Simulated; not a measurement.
Reaction (cleavage of the Ga–Al bond): `[NH2][Al]([AlH2])[GaH2]` + `[CH3][AlH][SH]` → `[CH3][AlH][S][GaH2]` + `[NH2][AlH][AlH2]`

Program: an electronic-structure code. Geometries: PBE0-D4/def2-TZVP. ΔE: electronic, gas phase. CBS: MP2 limit from def2 TZ/QZ plus the TZ coupled-cluster correction, frozen cores. This one scheme is used for every species. Functionals use def2-TZVPP. B3LYP here is the variant with VWN-RPA as its local correlation; programs differ in this. HSE06 is defined as in plane-wave codes. For Ga outer-core shells are correlated without core-valence functions, which leaves a few kJ/mol of doubt a bond. Scalar relativity is left out up to krypton. One conformer a species, not always the lowest.

```csv
level,ΔE (kJ/mol),difference from CCSD(T)/CBS
revPBE-D4,-71.3,11.1
B3LYP-D4,-78.1,4.3
r2SCAN0-D4,-82.4,0.0
revPBE,-66.0,16.4
PBE0,-73.3,9.1
r2SCAN0,-82.0,0.4
HSE06,-73.4,9.0
BHLYP,-81.4,1.0
MP2/def2-SVP,-92.2,-9.8
MP2/CBS(def2),-92.7,-10.3
CCSD(T)/CBS,-82.4,0
```

(1) What do rigid-rotor, harmonic-oscillator terms from PBE0-D4/def2-TZVP frequencies (298.15 K, 1 bar) make of the CCSD(T)/CBS value? (Estimate.)

Largest T1 diagnostic among the species: 0.014.

Answers

(1) The program gave: ΔZPE = -0.8 kJ/mol, ΔH = -84.4 kJ/mol, ΔS = -7 J/(mol·K), ΔG = -82.4 kJ/mol. Modes under 50 cm⁻¹ make the entropy rough.

From PBE to PBE0 (25 % exact exchange), in def2-TZVPP and without D4, ΔE moves by −5.3 kJ/mol. The D4 term adds −3.5 kJ/mol with B3LYP and −1.6 kJ/mol with PBE0; it sums over pairs of atoms, weighted by their polarisabilities, and B3LYP, whose exchange is more repulsive, gets the larger term.

CCSD(T)/CBS has its own doubt, a few kJ/mol and more with outer-core shells, so smaller differences from it don't rank the levels.

Wall-clock times of runs on species here (8 to 10 atoms): revPBE-D4/def2-TZVPP single point (4 runs), 1.4 to 2.7 s each; CCSD(T)/def2-SVP single point (4 runs), 1.1 to 5.5 s each; r2SCAN0-D4/def2-TZVPP single point (4 runs), 3.7 to 6 s each; PBE0-D4/def2-TZVP vibrational analysis (4 runs), 72 s to 2.4 min each. They ran on 2 to 4 threads of AMD EPYC 9R14 or Arm Neoverse V1 (where recorded). Some hosts were shared, so the times are rough. The program was a development build.
